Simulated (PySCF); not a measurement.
Isomers of C5H13NOSi2, one GFN2-xTB conformer each. Single-point energies are computed at PBE0/pcSseg-1 (PySCF, gas phase, no added dispersion term), electronic only.

Question: Rank them by PBE0/pcSseg-1 energy, lowest first (kJ/mol).
A. `[CH3:1][CH2:2][NH:3][C:4](=[O:5])[CH:6]1[SiH2:7][CH2:8][SiH2:9]1` with C1–C2–N3–C4 110°, C2–N3–C4–O5 5°, N3–C4–C6–Si7 110°, C4–C6–Si7–C8 102°, C6–Si7–C8–Si9 7°, Si7–C8–Si9–C6 -7°, C4–C6–Si9–C8 -103°
B. `[CH2:1]=[N:2][CH2:3][SiH2:4][Si@H:5]([OH:6])[CH:7]1[CH2:8][CH2:9]1` with C1–N2–C3–Si4 -110°, N2–C3–Si4–Si5 -45°, C3–Si4–Si5–O6 7°, Si4–Si5–O6–H 18°, Si4–Si5–C7–C8 129°
C. `[CH:1]#[C:2][CH2:3][Si:4]([CH3:5])([CH3:6])[O:7][SiH2:8][NH2:9]` with C2–C3–Si4–C5 60°, C3–Si4–O7–Si8 -51°, Si4–O7–Si8–N9 -43°, O7–Si8–N9–H 178° and -44°
D. `[O:1]=[C:2]([NH:3][CH2:4][SiH3:5])[C@@H:6]1[CH2:7][CH2:8][SiH2:9]1` with O1–C2–N3–C4 1°, C2–N3–C4–Si5 1°, O1–C2–C6–C7 43°, C2–C6–C7–C8 -100°, C6–C7–C8–Si9 -9°, C7–C8–Si9–C6 7°, C2–C6–Si9–C8 107°
E. `[CH3:1][C:2](=[O:3])[Si@:4]1([CH2:5][SiH3:6])[CH2:7][CH2:8][NH:9]1` with C1–C2–Si4–C5 -177°, C2–Si4–C5–Si6 -66°, C2–Si4–C7–C8 -115°, Si4–C7–C8–N9 10°, C7–C8–N9–Si4 -11°, C2–Si4–N9–C8 126°
F. `[CH2:1]=[CH:2][CH2:3][Si@@:4]([NH2:5])([CH:6]=[CH2:7])[SiH2:8][OH:9]` with C1–C2–C3–Si4 101°, C2–C3–Si4–N5 -63°, C3–Si4–N5–H 37° and 174°, C3–Si4–C6–C7 111°, C3–Si4–Si8–O9 69°
G. `[CH2:1]=[CH:2]/[C:3]([CH3:4])=[N:5]/[C@H:6]([SiH3:7])[O:8][SiH3:9]` with C1–C2–C3–C4 7°, C3–N5–C6–Si7 93°, N5–C6–O8–Si9 -80°
H. `[CH2:1]=[CH:2][Si@H:3]([NH:4][CH3:5])[C:6](=[CH2:7])[O:8][SiH3:9]` with C1–C2–Si3–N4 -130°, C2–Si3–N4–C5 60°, C2–Si3–C6–C7 -38°, Si3–C6–O8–Si9 -179°

Answer: C (0.0), A (123.1), F (136.2), E (179.5), B (213.8), D (215.0), H (225.3), G (302.5).

As drawn, the lowest has a C≡C bond and an N–H bond, which the highest lacks; the highest has a C=N bond and a C=C bond outside aromatic rings, which the lowest lacks. Neighbours about 10 kJ/mol apart or less (C=NC[SiH2][Si@H](O)C1CC1 and O=C(NC[SiH3])[C@@H]1CC[SiH2]1; O=C(NC[SiH3])[C@@H]1CC[SiH2]1 and C=C[Si@H](NC)C(=C)O[SiH3]) can change places with a better method, another conformer or zero-point energy. GFN2-xTB itself gives, in the same order: 0.0, 138.6, 173.5, 209.6, 169.2, 109.3, 105.3, 58.8. Both levels put the same isomer lowest; measured from each level's own lowest isomer, the values differ by up to 243.7 kJ/mol (C=C/C(C)=N/[C@H]([SiH3])O[SiH3]: 58.8 against 302.5).

Question: Which frontier levels, dipoles and rotational constants go with these structures?

Answer: 
| SMILES | HOMO (eV, PBE0/pcSseg-1) | LUMO (eV) | dipole (D) | A, B, C (MHz) |
| --- | --- | --- | --- | --- |
| C#CC[Si](C)(C)O[SiH2]N | -7.14 | 0.90 | 2.01 | 1825, 627.2, 587.2 |
| CCNC(=O)C1[SiH2]C[SiH2]1 | -7.22 | -0.15 | 2.94 | 2355, 653.1, 581.1 |
| C=CC[Si@@](N)(C=C)[SiH2]O | -7.03 | -0.51 | 2.36 | 1398, 773.7, 595.8 |
| CC(=O)[Si@]1(C[SiH3])CCN1 | -6.30 | -1.22 | 2.86 | 1352, 941.7, 646.9 |
| C=NC[SiH2][Si@H](O)C1CC1 | -7.43 | -0.75 | 2.61 | 2112, 661.2, 603.5 |
| O=C(NC[SiH3])[C@@H]1CC[SiH2]1 | -7.21 | -0.17 | 4.76 | 2490, 654.4, 625.3 |
| C=C[Si@H](NC)C(=C)O[SiH3] | -6.54 | -0.34 | 0.33 | 1766, 653.4, 499.1 |
| C=C/C(C)=N/[C@H]([SiH3])O[SiH3] | -6.82 | -1.16 | 0.92 | 1389, 775.3, 563.2 |

Time and hardware: 8 timed runs behind this (PBE0/pcSseg-1 NMR shielding; inputs of 22 atoms) needed 36 to 99 s of wall time each (median 59 s), on one thread of various Arm Neoverse and Intel Xeon processors (where recorded). Some hosts were shared with other jobs.
